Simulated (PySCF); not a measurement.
C5H3ClFO (doublet state).
Structure used (GFN2-xTB), in Å, numbered top down from 1:
```
atom  x, y, z in Å
C1    -2.0505   -0.8089    0.5742
C2    -0.8207   -0.5106    0.3219
O3     0.2558   -1.3544    0.5335
C4     1.3771   -0.7005    0.1447
Cl5    2.8238   -1.5621    0.3340
C6     1.1856    0.5396   -0.3064
C7    -0.2819    0.8219   -0.2710
F8    -0.8156    1.0439   -1.5224
H9    -3.0176   -0.3815    0.5084
H10    1.9203    1.2241   -0.6749
H11   -0.5709    1.6912    0.3322
```

The species is `[H]/[C]=C1/OC(Cl)=C[C@H]1F` [radical].

The calculation used PySCF 2.14.0, UKS B3LYP, pcH-1 on C Cl F H O, non-relativistic, mean-field spin-orbit, GIAO. Isolated species at its GFN2-xTB geometry, gas phase. A GFN2-xTB geometry isn't a minimum of the functional, and hyperfine couplings can be far from their values at a DFT geometry. The SCF solution wasn't tested for stability.

Task: What is the g tensor, term by term?

Result: 
```
                    Δg (ppm)     1     2     3
relativistic mass correction  -153  -153  -153
            gauge correction    31    14     2
   orbital Zeeman/spin–orbit  -362  -180   600
                       total  -483  -319   449
```

So g = 2.00184, 2.00200, 2.00277 and g_iso = 2.00220; the tensor is rhombic: the two nearest values differ by 18 % of g3 − g1. Axes: g1 points within 12° of the C1–H9 bond and g2 points within 9° of the C2–C7 bond.

Task: What are the electron Larmor frequencies g μB B/h along the three axes at 350 mT?

Result: 9.8064, 9.8072, 9.8109 GHz for g1, g2 and g3, a range of 4.6 MHz.

Task: At 9.698 GHz, how far is the centre of the isotropic spectrum from where a free electron (g = 2.002319) resonates?

Result: B = hν/(g μB) with μB/h = 13.99624 MHz/mT gives 346.05 mT for the free electron and 346.07 mT at g_iso, 0.02 mT higher.

Task: In a frozen sample, at which fields do the three g values resonate at 9.5, 34, 94 and 263 GHz (hyperfine left aside), and which band first spreads them over more than twice a line width of 1.0 mT?

Result: 
```json
{"band": "X", "GHz": "9.5", "B(g3) mT": "338.91", "B(g2) mT": "339.04", "B(g1) mT": "339.07", "spread mT": "0.16"}
{"band": "Q", "GHz": "34.0", "B(g3) mT": "1212.93", "B(g2) mT": "1213.40", "B(g1) mT": "1213.50", "spread mT": "0.56"}
{"band": "W", "GHz": "94.0", "B(g3) mT": "3353.40", "B(g2) mT": "3354.69", "B(g1) mT": "3354.96", "spread mT": "1.56"}
{"band": "J", "GHz": "263.0", "B(g3) mT": "9382.39", "B(g2) mT": "9385.99", "B(g1) mT": "9386.76", "spread mT": "4.37"}
```

The spread grows in proportion to the frequency. J band is the first where it exceeds 2.0 mT.

Largest spin populations (Mulliken): C1 (+1.06), C2 (-0.14) and C7 (+0.07). No atom but C1 exceeds +0.15. The positive populations add up to 1.16 and the negative ones to -0.16, together 2S = 1.

The HOMO–LUMO gaps are 5.79 eV among the α and 3.72 eV among the β orbitals.

Timing: the PySCF run behind this (11 atoms in its input) needed 55 s of wall time on one thread of Arm Neoverse V2, with a peak memory of 0.86 GiB. The host was shared with other jobs, which can slow a run.
